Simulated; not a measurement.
Reactions of CH5BN2 (`N=CBN`).

Program: an electronic-structure code. Geometries: PBE0-D4/def2-TZVP. ΔE: electronic, gas phase. CCSD(T)/CBS is the MP2 limit (def2-TZVPP, def2-QZVPP) plus CCSD(T) − MP2 in def2-TZVPP, frozen cores. This one scheme is used for every species, atoms too. DFT in def2-TZVPP. No spin–orbit coupling; open shells (•) take unrestricted orbitals. Spin–orbit coupling would lower the free atoms: a little for B, C. One conformer a species, not always the lowest.

| reaction | CCSD(T)/CBS(def2) (eV) |
| --- | --- |
| `N=CBN` + `NC=O` → `NBNC=O` + `C=N` | -0.78 |
| `N=CBN` + `CCN` → `CCNBN` + `C=N` | -0.95 |
| `N=CBN` + H₂S → `NBS` + `C=N` | ? |
| `N=CBN` + BH₃ → `BBC=N` + NH₃ | ? |
| `N=CBN` → B• + C• + 5 H• + 2 N• | 35.81 |
| `N=CBN` + `PS` → `NBPS` + `C=N` | -0.01 |
| `N=CBN` + `CCF` → `N=CBCCF` + NH₃ | 1.44 |
| `N=CBN` + H₂O → `N=CBO` + NH₃ | ? |
| `N=CBN` + `CBF` → `CB(F)BC=N` + NH₃ | 1.77 |
| `N=CBN` + `CNC=O` → `CN(C=N)C=O` + `BN` | 0.02 |

(1) Fill in the missing values. (Best estimate.)

Largest T1 diagnostic: 0.016, for `NC=O`.

Answers

(1) The program gave: `N=CBN` + H₂S → `NBS` + `C=N`: -0.63 eV; `N=CBN` + BH₃ → `BBC=N` + NH₃: +1.53 eV; `N=CBN` + H₂O → `N=CBO` + NH₃: -0.14 eV.

Wall times of runs on species here (3 to 14 atoms): PBE0-D4/def2-TZVPP single point (22 runs), 0.2 to 5.5 s each; PBE0-D4/def2-TZVP vibrational analysis (19 runs), 0.8 s to 5.5 min each. They ran on 2 to 4 threads of various AMD EPYC, Arm Neoverse and Intel Xeon processors (where recorded). Some hosts were shared with other jobs. The program was a development build.
